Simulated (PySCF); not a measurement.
# Calculated NMR parameters of C=C1C[C@@](C#N)(C(F)F)[SiH2]1

| Item | Value |
| --- | --- |
| Formula | C6H7F2NSi |
| SMILES | C=C1C[C@@](C#N)(C(F)F)[SiH2]1 |
| Point group of the computed structure | C1 |
| Degrees of unsaturation | 4 |
| Carbon signals | 6 |
| Proton signals | 7 |

Molfile (atoms numbered from 1):
```
C6H7F2NSi
     RDKit          3D

 17 17  0  0  0  0  0  0  0  0999 V2000
    2.7404    0.2942    0.0556 C   0  0  0  0  0  0  0  0  0  0  0  0
    1.4289    0.2420   -0.1070 C   0  0  0  0  0  0  0  0  0  0  0  0
    0.5156   -0.9470    0.1061 C   0  0  0  0  0  0  0  0  0  0  0  0
   -0.8421   -0.2683   -0.2069 C   0  0  1  0  0  0  0  0  0  0  0  0
   -1.5299   -0.8680   -1.2999 C   0  0  0  0  0  0  0  0  0  0  0  0
   -2.0495   -1.3343   -2.2080 N   0  0  0  0  0  0  0  0  0  0  0  0
   -1.7538   -0.1908    0.9997 C   0  0  0  0  0  0  0  0  0  0  0  0
   -1.1019    0.3773    2.0490 F   0  0  0  0  0  0  0  0  0  0  0  0
   -2.8178    0.6128    0.7551 F   0  0  0  0  0  0  0  0  0  0  0  0
    0.0455    1.4341   -0.6043 Si  0  0  0  0  0  4  0  0  0  0  0  0
    3.3131   -0.5651    0.3709 H   0  0  0  0  0  0  0  0  0  0  0  0
    3.2956    1.1998   -0.1201 H   0  0  0  0  0  0  0  0  0  0  0  0
    0.5590   -1.3321    1.1264 H   0  0  0  0  0  0  0  0  0  0  0  0
    0.7325   -1.7686   -0.5788 H   0  0  0  0  0  0  0  0  0  0  0  0
   -2.1403   -1.1662    1.3397 H   0  0  0  0  0  0  0  0  0  0  0  0
   -0.0742    1.8003   -2.0109 H   0  0  0  0  0  0  0  0  0  0  0  0
   -0.3280    2.4920    0.3234 H   0  0  0  0  0  0  0  0  0  0  0  0
  1  2  2  0
  2  3  1  0
  3  4  1  0
  4  5  1  6
  5  6  3  0
  4  7  1  0
  7  8  1  0
  7  9  1  0
  4 10  1  0
 10  2  1  0
  1 11  1  0
  1 12  1  0
  3 13  1  0
  3 14  1  0
  7 15  1  0
 10 16  1  0
 10 17  1  0
M  END
```

[PySCF: structure optimised with GFN2-xTB; NMR shieldings at PBE0/pcSseg-1/GIAO; no relativistic terms; no solvent; single conformer]

Referencing at the same level of theory: ¹H (31.72 ppm) and ¹³C (186.93 ppm) and ²⁹Si (349.16 ppm) vs TMS; CFCl3 for ¹⁹F (170.95 ppm); NH3 for ¹⁵N (267.73 ppm).

| carbon | δC, type | δH (multiplicity) | HMBC from (2–3 bonds) | span of the C tensor (ppm) |
| --- | --- | --- | --- | --- |
| C1 | 140.7, CH2 | H11 6.29 (br s); H12 6.05 (br s) | H17, H16, H14, H13 | 233 |
| C2 | 150.6, C | – | H11, H12, H17, H16, H14, H13 | 212 |
| C3 | 43.0, CH2 | H13 3.27 (m); H14 3.31 (m) | H15, H11, H12, H17, H16 | 36 |
| C4 | 26.5, C | – | H15, H17, H16, H14, H13 | 24 |
| C5 | 125.1, C | – | H15, H17, H16, H14, H13 | 354 |
| C7 | 123.0, CH | 6.32 (m) | H17, H16, H14, H13 | 32 |

Other nuclei:
```json
{"atoms": "H17", "nucleus": "¹H", "environment": "hydrogen on a silicon bonded to 2 C, in a 4-membered ring", "δ (ppm)": "5.45", "σ (ppm)": "26.27"}
{"atoms": "H16", "nucleus": "¹H", "environment": "hydrogen on a silicon bonded to 2 C, in a 4-membered ring", "δ (ppm)": "5.23", "σ (ppm)": "26.49"}
{"atoms": "F9", "nucleus": "¹⁹F", "environment": "fluorine of a CF2 group", "δ (ppm)": "-123.3", "σ (ppm)": "294.3"}
{"atoms": "F8", "nucleus": "¹⁹F", "environment": "fluorine of a CF2 group", "δ (ppm)": "-138.3", "σ (ppm)": "309.2"}
{"atoms": "Si10", "nucleus": "²⁹Si", "environment": "silicon bonded to 2 C, 2 H, in a 4-membered ring", "δ (ppm)": "-29.2", "σ (ppm)": "378.4"}
{"atoms": "N6", "nucleus": "¹⁵N", "environment": "nitrile nitrogen", "δ (ppm)": "306.2", "σ (ppm)": "-38.5"}
```

- Carbon types of the structure: 3 × C, 1 × CH, 2 × CH2, leaving 2 H on heteroatoms.
- δC 150.6: fully substituted alkene carbon; as expected for a trigonal carbon in a double bond.
- δC 140.7: terminal =CH2 carbon; the olefinic region.
- δC 125.1: nitrile carbon; this is the usual window of a C≡N carbon, which has no attached hydrogen.
- δC 123.0: sp3 CH bonded to 2 F; 2 electronegative neighbours deshield it.
- δH 6.32: hydrogen on an sp3 CH bonded to 2 F; its carbon carries F, which withdraws density.

Splittings by ¹⁹F in the carbon and heteronuclear signals aren't shown, as no couplings were computed. Shifts are as computed. Against solution values, carbons near 30 ppm lie about +3 ppm off and those near 130 ppm about +5 ppm. Of 1211 compounds with measured shifts, 218 miss one by over three times the rms of a fit or turn the order of signals round; such compounds aren't used in these exercises. Unscaled 19F shifts against computed CFCl3 carry errors that often reach 10 to 50 ppm. Experimental scales use liquid or dissolved standards, which lie at an offset from isolated NH3 (liquid NH3: subtract about 20 ppm). Unscaled 15N shifts of sp2 nitrogen come out 20 to 40 ppm too high even then. Multiplicities follow the n + 1 count of equivalent neighbours, as no J values were calculated; m marks all less simple cases, F and P coupling included.

The PBE0/pcSseg-1 NMR shielding run behind this (17 atoms in its input) took 77 s on one thread of Arm Neoverse N1, with a peak memory of 0.94 GiB. The host was shared with other jobs, which can slow a run.
